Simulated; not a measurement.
Reactions of C₂H₄OS (`OCC=S`).

Calculated with an electronic-structure code (gas phase, PBE0-D4/def2-TZVP geometries, no zero-point term in ΔE). CBS: MP2 limit from def2 TZ/QZ plus the TZ coupled-cluster correction, frozen cores. This one scheme is used for every species, atoms too. No spin–orbit coupling; open shells (•) take unrestricted orbitals. Spin–orbit coupling would lower the free atoms: a little for C, O, S. def2 core potentials past Kr. Bonds to In, Se are less sure, by a few kJ/mol each and by 10 to 20 or more in all where they break to atoms, as the def2 sets lack core-valence functions. Scalar relativity is left out up to krypton. One conformer a species, not always the lowest.

Problem. Order these by ΔE at CCSD(T)/CBS, lowest first. (Estimate.)
A. `OCC=S` → 2 C• + 4 H• + O• + S•
B. `OCC=S` + CH₃OH → `COCC=S` + H₂O
C. `OCC=S` + `NCS` → `NCSCO` + `C=S`
D. `OCC=S` → `[CH2]` (triplet) + `OC=S`
E. `OCC=S` + `[NH2][InH2]` → `S=C[NH][InH2]` + CH₃OH
F. `OCC=S` + CH₃NH₂ → `CNCC=S` + H₂O
G. `OCC=S` + H₂Se → `OC[SeH]` + `C=S`

Solution. E (-9.7 kcal/mol), F (-4.7 kcal/mol), B (-1.2 kcal/mol), C (+4.2 kcal/mol), G (+9.1 kcal/mol), D (+96.5 kcal/mol), A (+724.9 kcal/mol).

Largest T1 diagnostic: 0.018, for `S=C[NH][InH2]`.

Wall-clock times of runs on species here (3 to 12 atoms): PBE0-D4/def2-TZVP relaxation (15 runs), 0.8 to 41 s each; PBE0-D4/def2-TZVP vibrational analysis (13 runs), 0.8 s to 2.9 min each. They ran on 2 to 4 threads of various AMD EPYC, Arm Neoverse and Intel Xeon processors (where recorded). Some hosts were shared with other jobs. The program was a development build.
